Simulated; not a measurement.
Isolated molecules relaxed with PBE0-D4/def2-TZVP; ΔE leaves out vibrations. CCSD(T)/CBS is the MP2 limit (def2-TZVPP, def2-QZVPP) plus CCSD(T) − MP2 in def2-TZVPP, frozen cores. This one scheme is used for every species. DFT in def2-TZVPP. B3LYP here is the variant with VWN-RPA as its local correlation; programs differ in this. Each species was taken in one conformer, which may not be the lowest. Close contacts that the SMILES don't draw, and that count in the energies: Cl···B 2.09 Å in `BC(C)(C)Cl`.

`BC(C)(C)Cl` + `N=CF` → `BN=CF` + `CC(C)Cl`  (ligand exchange at a B–C bond)

`BC(C)(C)Cl`:

```xyz
13

B    -0.126    1.493   -0.644
C    -0.078    0.077    0.012
C    -0.436   -1.144   -0.783
C     0.805   -0.186    1.196
Cl   -1.686    0.904    0.619
H     0.446    2.397   -0.112
H    -0.578    1.606   -1.745
H     0.481   -1.507   -1.260
H    -0.826   -1.949   -0.155
H    -1.155   -0.916   -1.569
H     0.419   -0.987    1.831
H     0.953    0.713    1.794
H     1.782   -0.502    0.815
```

`N=CF`:

Cartesian coordinates in Å:
```
N -0.563 -0.173 0.752
C 0.247 -0.090 -0.186
F 1.168 -1.032 -0.354
H -1.199 0.619 0.745
H 0.347 0.677 -0.956
```

`BN=CF`:

Cartesian coordinates in Å:
```
B -0.537 -1.104 0.524
N 0.023 0.042 0.038
C 0.518 1.059 -0.425
F 0.574 1.297 -1.741
H 0.162 -2.061 0.687
H -1.704 -1.111 0.781
H 0.965 1.878 0.136
```

`CC(C)Cl`:

```xyz
11

C    -1.261   -0.096   -0.263
C    -0.005    0.092    0.556
C     1.262   -0.140   -0.233
Cl    0.017    1.762    1.237
H    -2.154    0.088    0.335
H    -1.269    0.586   -1.116
H    -1.301   -1.121   -0.641
H    -0.027   -0.556    1.434
H     1.275   -1.167   -0.611
H     1.315    0.540   -1.085
H     2.147    0.012    0.386
```

```json
{"level": "PBE-D4", "ΔE (kcal/mol)": "-23.1", "difference from CCSD(T)/CBS": "-0.7"}
{"level": "r2SCAN-D4", "ΔE (kcal/mol)": "-23.4", "difference from CCSD(T)/CBS": "-1.0"}
{"level": "PBE0-D4", "ΔE (kcal/mol)": "-23.0", "difference from CCSD(T)/CBS": "-0.6"}
{"level": "B3LYP-D4", "ΔE (kcal/mol)": "-25.8", "difference from CCSD(T)/CBS": "-3.4"}
{"level": "ωB97X-V", "ΔE (kcal/mol)": "-23.5", "difference from CCSD(T)/CBS": "-1.1"}
{"level": "ωB97M-V", "ΔE (kcal/mol)": "-22.7", "difference from CCSD(T)/CBS": "-0.3"}
{"level": "B2PLYP", "ΔE (kcal/mol)": "-25.2", "difference from CCSD(T)/CBS": "-2.8"}
{"level": "PBE", "ΔE (kcal/mol)": "-24.1", "difference from CCSD(T)/CBS": "-1.7"}
{"level": "r2SCAN", "ΔE (kcal/mol)": "-23.7", "difference from CCSD(T)/CBS": "-1.3"}
{"level": "PBE0", "ΔE (kcal/mol)": "-23.9", "difference from CCSD(T)/CBS": "-1.5"}
{"level": "B3LYP", "ΔE (kcal/mol)": "-27.4", "difference from CCSD(T)/CBS": "-5.0"}
{"level": "HF/def2-TZVPP", "ΔE (kcal/mol)": "-28.1", "difference from CCSD(T)/CBS": "-5.7"}
{"level": "MP2/def2-TZVPP", "ΔE (kcal/mol)": "-21.9", "difference from CCSD(T)/CBS": "0.5"}
{"level": "SCS-MP2/def2-TZVPP", "ΔE (kcal/mol)": "-23.2", "difference from CCSD(T)/CBS": "-0.8"}
{"level": "CCSD/def2-TZVPP", "ΔE (kcal/mol)": "-23.2", "difference from CCSD(T)/CBS": "-0.8"}
{"level": "CCSD(T)/def2-TZVPP", "ΔE (kcal/mol)": "-22.1", "difference from CCSD(T)/CBS": "0.3"}
{"level": "HF/def2-QZVPP", "ΔE (kcal/mol)": "-28.1", "difference from CCSD(T)/CBS": "-5.7"}
{"level": "MP2/def2-QZVPP", "ΔE (kcal/mol)": "-22.1", "difference from CCSD(T)/CBS": "0.3"}
{"level": "SCS-MP2/def2-QZVPP", "ΔE (kcal/mol)": "-23.4", "difference from CCSD(T)/CBS": "-1.0"}
{"level": "HF/CBS(def2)", "ΔE (kcal/mol)": "-28.1", "difference from CCSD(T)/CBS": "-5.7"}
{"level": "MP2/CBS(def2)", "ΔE (kcal/mol)": "-22.2", "difference from CCSD(T)/CBS": "0.2"}
{"level": "CCSD/CBS(def2)", "ΔE (kcal/mol)": "-23.5", "difference from CCSD(T)/CBS": "-1.1"}
{"level": "CCSD(T)/CBS", "ΔE (kcal/mol)": "-22.4", "difference from CCSD(T)/CBS": "0"}
```

Largest T1 diagnostic among the species: 0.015.

The D4 term adds +1.6 kcal/mol with B3LYP and +0.9 kcal/mol with PBE0; it sums over pairs of atoms, weighted by their polarisabilities, and B3LYP, whose exchange is more repulsive, gets the larger term. In def2-TZVPP, CCSD(T) changes the Hartree–Fock value by +6.0 kcal/mol (the triples alone add +1.1 kcal/mol) and MP2 changes it by +6.2 kcal/mol.

CCSD(T)/CBS has its own doubt, a few kJ/mol and more with outer-core shells, so smaller differences from it don't rank the levels.

Wall-clock times of runs on species here (5 to 13 atoms): PBE-D4/def2-TZVPP single point (4 runs), 0.8 to 3.8 s each on 2 to 4 threads; B3LYP-D4/def2-TZVPP single point (4 runs), 0.95 to 6.5 s each on 2 to 4 threads; B97M-V/def2-TZVPP single point (3 runs), 2.3 to 14 s each on 2 threads; PBE0-D4/def2-TZVP relaxation (4 runs), 7 to 31 s each on 2 to 4 threads; PBE0-D4/def2-TZVP vibrational analysis (3 runs), 18 s to 3.4 min each on 2 threads; CCSD(T)/def2-QZVPP single point, 5.7 min on 2 threads. They ran on Arm Neoverse V1 or Arm Neoverse V2. The hosts were shared, and the program was a development build.
